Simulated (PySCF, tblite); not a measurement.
Isomers of C5H12N2Si, one GFN2-xTB conformer each. Single-point energies are computed at PBE0/pcSseg-1 (PySCF, gas phase, no added dispersion term), electronic only.

```csv
SMILES,GFN2-xTB relative energy (kcal/mol)
CCC1=NN([SiH3])CC1,0.0
C=CCN([SiH3])/N=C/C,33.4
C=N[C@@H]1CCN([SiH3])C1,5.6
[H]/N=C/[C@@H](C)N([SiH3])C=C,28.0
```

Conformers: `[CH3:1][CH2:2][C:3]1=[N:4][N:5]([SiH3:6])[CH2:7][CH2:8]1` with C1–C2–C3–N4 110°; `[CH2:1]=[CH:2][CH2:3][N:4]([SiH3:5])/[N:6]=[CH:7]/[CH3:8]` with C1–C2–C3–N4 -123°, C2–C3–N4–Si5 79°, C3–N4–N6–C7 171°; `[CH2:1]=[N:2][C@@H:3]1[CH2:4][CH2:5][N:6]([SiH3:7])[CH2:8]1` with C1–N2–C3–C4 -126°, N2–C3–C4–C5 -110°, C3–C4–C5–N6 -29°, C4–C5–N6–Si7 -159°, C5–N6–C8–C3 -38°; `[H]/[N:8]=[CH:7]/[C@H:5]([N:3]([CH:2]=[CH2:1])[SiH3:4])[CH3:6]` with C1–C2–N3–Si4 172°, C2–N3–C5–C6 73°, N3–C5–C7–N8 156°.

Question: What does PBE0/pcSseg-1 give for the same structures?

Answer: 
```
                       SMILES  PBE0/pcSseg-1 E (Eh)  PBE0/pcSseg-1 (kcal/mol)  GFN2-xTB (kcal/mol)  point group
           CCC1=NN([SiH3])CC1            -596.18979                       0.0                  0.0           C1
      C=N[C@@H]1CCN([SiH3])C1            -596.18604                       2.4                  5.6           C1
[H]/N=C/[C@@H](C)N([SiH3])C=C            -596.17122                      11.7                 28.0           C1
          C=CCN([SiH3])/N=C/C            -596.14680                      27.0                 33.4           C1
```

Both levels put the same isomer lowest; measured from each level's own lowest isomer, the values differ by up to 16.3 kcal/mol ([H]/N=C/[C@@H](C)N([SiH3])C=C: 28.0 against 11.7). As drawn, the highest has a C=C bond outside aromatic rings, which the lowest lacks. Neighbours under 2.5 kcal/mol apart (CCC1=NN([SiH3])CC1 and C=N[C@@H]1CCN([SiH3])C1) can change places with a better method, another conformer or zero-point energy.

Question: Which frontier levels, dipoles and rotational constants go with these structures?

Answer: 
```tsv
SMILES	HOMO (eV, PBE0/pcSseg-1)	LUMO (eV)	dipole (D)	A, B, C (MHz)
CCC1=NN([SiH3])CC1	-5.69	0.55	2.09	3942, 916.9, 804.9
C=N[C@@H]1CCN([SiH3])C1	-6.32	-0.21	1.55	4527, 898.1, 796.6
[H]/N=C/[C@@H](C)N([SiH3])C=C	-6.04	-0.21	1.67	2443, 1215, 1013
C=CCN([SiH3])/N=C/C	-6.14	0.11	0.88	2496, 993.3, 778.8
```

Question: What happens when harmonic zero-point energies from GFN2-xTB frequencies are added?

Answer: 
```json
{"SMILES": "CCC1=NN([SiH3])CC1", "ZPE (kcal/mol)": "100.8", "electronic (kcal/mol)": "0.0", "with ZPE (kcal/mol)": "0.0"}
{"SMILES": "C=N[C@@H]1CCN([SiH3])C1", "ZPE (kcal/mol)": "100.6", "electronic (kcal/mol)": "2.4", "with ZPE (kcal/mol)": "2.2"}
{"SMILES": "[H]/N=C/[C@@H](C)N([SiH3])C=C", "ZPE (kcal/mol)": "99.1", "electronic (kcal/mol)": "11.7", "with ZPE (kcal/mol)": "10.0"}
{"SMILES": "C=CCN([SiH3])/N=C/C", "ZPE (kcal/mol)": "98.4", "electronic (kcal/mol)": "27.0", "with ZPE (kcal/mol)": "24.6"}
```

The zero-point energies span 2.4 kcal/mol. The order is unchanged.

Question: As an exercise, what shares would exp(−E/RT) give at 1000 K from these electronic energies alone (no entropy, no degeneracies)?

Answer: RT = 1.987 kcal/mol: CCC1=NN([SiH3])CC1 76.4 %, C=N[C@@H]1CCN([SiH3])C1 23.4 %, [H]/N=C/[C@@H](C)N([SiH3])C=C 0.2 %, C=CCN([SiH3])/N=C/C under 0.1 %.

Wall times with 20 atoms in the input, where recorded: PBE0/pcSseg-1 NMR shielding in PySCF (4 runs), 37 s to 2 min each. They ran on one thread of AMD EPYC or Intel Xeon 6975P-C (where recorded). Each time covers all that its run computed. Some hosts were shared with other jobs, which can slow a run.
